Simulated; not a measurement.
Reaction (substitution at a C–Si bond): `C[SiH](C)OP` + tert-butanol → `COC(C)(C)C` + `C[SiH2]OP`

Computed with an electronic-structure code on PBE0-D4/def2-TZVP structures; ΔE is electronic, products minus reactants. CCSD(T)/CBS is the MP2 limit (def2-TZVPP, def2-QZVPP) plus CCSD(T) − MP2 in def2-TZVPP, frozen cores. DFT in def2-TZVPP. B3LYP here is the variant with VWN-RPA as its local correlation; programs differ in this. One conformer a species, not always the lowest.

`C[SiH](C)OP`:

Z-matrix (Å, degrees):
```
C
Si 1 1.857
H 1 1.093 2 110.8
H 1 1.092 2 110.9 3 -120.1
H 1 1.093 2 110.6 3 119.9
C 2 1.862 1 112.5 3 -58.9
O 2 1.663 1 106.1 3 61.5
H 2 1.491 1 110.4 3 178.8
H 6 1.093 2 111.1 1 57.2
H 6 1.094 2 110.6 1 -62.9
H 6 1.093 2 110.9 1 177.6
P 7 1.640 2 126.6 1 173.4
H 12 1.426 7 98.8 2 134.2
H 12 1.426 7 98.9 2 -132.6
```

`CC(C)(C)O`:

Z-matrix (Å, degrees):
```
C
C 1 1.523
H 1 1.093 2 111.3
H 1 1.092 2 110.2 3 120.5
H 1 1.095 2 110.7 3 -119.7
C 2 1.517 1 110.8 3 -61.9
C 2 1.523 1 110.7 3 61.4
O 2 1.426 1 109.7 3 -177.5
H 6 1.092 2 110.2 1 -178.1
H 6 1.092 2 110.2 1 -58.7
H 6 1.092 2 110.8 1 61.6
H 7 1.093 2 111.3 1 -61.3
H 7 1.092 2 110.2 1 178.2
H 7 1.095 2 110.7 1 58.4
H 8 0.961 2 108.1 1 -60.8
```

`COC(C)(C)C`:

Z-matrix (Å, degrees):
```
C
O 1 1.400
H 1 1.097 2 112.7
H 1 1.097 2 112.7 3 -123.2
H 1 1.091 2 106.5 3 118.4
C 2 1.428 1 117.3 3 61.1
C 6 1.519 2 103.7 1 179.6
C 6 1.524 2 111.0 1 -62.2
C 6 1.524 2 111.1 1 61.4
H 7 1.092 6 110.1 2 59.6
H 7 1.092 6 110.8 2 179.9
H 7 1.092 6 110.1 2 -59.7
H 8 1.092 6 110.2 2 -52.6
H 8 1.092 6 110.1 2 -172.2
H 8 1.092 6 112.0 2 68.4
H 9 1.092 6 110.1 2 172.1
H 9 1.092 6 112.0 2 -68.5
H 9 1.092 6 110.3 2 52.6
```

`C[SiH2]OP`:

Z-matrix (Å, degrees):
```
C
Si 1 1.859
H 1 1.093 2 110.9
H 1 1.092 2 111.1 3 -120.6
H 1 1.094 2 110.3 3 119.5
O 2 1.657 1 111.2 3 62.2
H 2 1.489 1 110.1 3 -59.1
H 2 1.483 1 111.3 3 179.2
P 6 1.643 2 126.6 1 -71.5
H 9 1.425 6 98.8 2 131.4
H 9 1.425 6 98.7 2 -135.4
```

```tsv
level	ΔE (kcal/mol)	difference from CCSD(T)/CBS
PBE-D4	23.7	-0.5
r2SCAN-D4	24.4	0.2
PBE0-D4	24.2	0.0
B3LYP-D4	22.7	-1.5
ωB97X-V	22.8	-1.4
ωB97M-V	24.1	-0.1
B2PLYP	23.4	-0.8
PBE	23.9	-0.3
r2SCAN	24.5	0.3
PBE0	24.4	0.2
B3LYP	23.0	-1.2
HF/def2-TZVPP	22.0	-2.2
MP2/def2-TZVPP	24.5	0.3
SCS-MP2/def2-TZVPP	23.0	-1.2
CCSD/def2-TZVPP	23.4	-0.8
CCSD(T)/def2-TZVPP	23.3	-0.9
HF/def2-QZVPP	22.0	-2.2
MP2/def2-QZVPP	25.0	0.8
SCS-MP2/def2-QZVPP	23.6	-0.6
HF/CBS(def2)	22.0	-2.2
MP2/CBS(def2)	25.4	1.2
CCSD/CBS(def2)	24.3	0.1
CCSD(T)/CBS	24.2	0
```

Largest T1 diagnostic among the species: 0.012.

In def2-TZVPP, CCSD(T) changes the Hartree–Fock value by +1.3 kcal/mol (the triples alone add −0.1 kcal/mol) and MP2 changes it by +2.4 kcal/mol.

CCSD(T)/CBS has its own doubt, a few kJ/mol and more with outer-core shells, so smaller differences from it don't rank the levels.

Wall times of runs on species here (11 to 18 atoms): PBE-D4/def2-TZVPP single point (4 runs), 2.3 to 8.5 s each on 2 to 4 threads, plus one NVIDIA H100 GPU for one of the runs; r2SCAN-D4/def2-TZVPP single point (4 runs), 2.7 to 11 s each on 2 to 4 threads, plus one NVIDIA H100 GPU for one of the runs; B97M-V/def2-TZVPP single point (2 runs), 3.1 to 13 s each on 2 to 4 threads, plus one NVIDIA H100 GPU for one of the runs; wB97X-V/def2-TZVPP single point (4 runs), 4.8 to 20 s each on 2 to 4 threads, plus one NVIDIA H100 GPU for one of the runs; MP2/def2-QZVPP single point (4 runs), 6 to 98 s each on 2 to 4 threads, plus one NVIDIA H100 GPU for one of the runs; CCSD(T)/def2-TZVPP single point (4 runs), 9 s to 17 min each on 2 to 4 threads, plus one NVIDIA H100 GPU for one of the runs. They ran on various AMD EPYC and Arm Neoverse processors. The hosts and some GPUs were shared with other jobs. The program was a development build.
